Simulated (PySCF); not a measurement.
# Removing the step error of a finite difference

System: CHBF₄O (SMILES OB(F)C(F)(F)F), singlet, geometry from GFN2-xTB, atoms displaced at random by about 0.08 Å a coordinate. Level: PBE/6-31G, gradient (PySCF). Sums are taken with unrounded values, so a last digit can differ.

Central differences of the energy along x of atom 2 gave a gradient component of -0.018507 Eh/bohr at step 0.05 and -0.022824 Eh/bohr at step 0.2 (atomic units).

Task: Extrapolate to zero step.

Result: The leading error of a symmetric difference goes as h², so A(h) = A0 + c h². Then c = (-0.022824 - (-0.018507))/(0.2² - 0.05²) = -0.115 (atomic units) and A0 = -0.018507 - c × 0.05² = -0.018219 Eh/bohr. The analytic value from the same program and level (with grid response) is -0.018230 Eh/bohr: the smaller step missed it by -0.000276, the extrapolation by 0.000011.
